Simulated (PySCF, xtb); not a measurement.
C4H4BN, SMILES B1(CN=C1)C#C.

Harmonic wavenumbers (cm⁻¹) from GFN2-xTB run with xtb at its own minimum, in rising order: 132, 139, 294, 399, 434, 595, 663, 692, 734, 817, 868, 960, 1025, 1076, 1124, 1169, 1304, 1460, 1556, 2200, 2994, 3023, 3106, 3364.

What does B3LYP-D3(BJ)/def2-SVP run with PySCF give at its own minimum? (An estimate is asked for; the answer gives what the named calculation found.)

120, 161, 266, 461, 496, 598, 691, 760, 786, 817, 919, 930, 1015, 1104, 1158, 1206, 1339, 1447, 1562, 2164, 3075, 3143, 3157, 3458. Paired by order, the mean absolute difference is 40 cm⁻¹ and the zero-point energies are 43.1 and 44.1 kcal/mol.
